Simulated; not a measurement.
Species: Re IV. Configuration: [Xe] 4f14 5d4 (the NIST ground configuration). Calculated with a radial shooting solver on a logarithmic mesh with Libxc functionals: Dirac Kohn-Sham, PBE, spin-unpolarised, spherical densities, finite nucleus; open shells fill j = l - 1/2 first; Fermi nuclear charge, rms radius 5.3698 fm.

X-ray form factor f0, the Fourier transform of the density (f0(0) = 72):

sin(theta)/lambda (1/angstrom),f0 (electrons)
0.05,71.341
0.1,69.480
0.15,66.718
0.2,63.417
0.25,59.898
0.3,56.392
0.4,49.895
0.5,44.318
0.6,39.585
0.8,31.971
1,26.171
1.25,21.038
1.5,17.768
2,14.054

Cost: the calculation behind this took 0.18 s on one thread of Arm Neoverse V2. The host was shared with other jobs, which can slow a run.
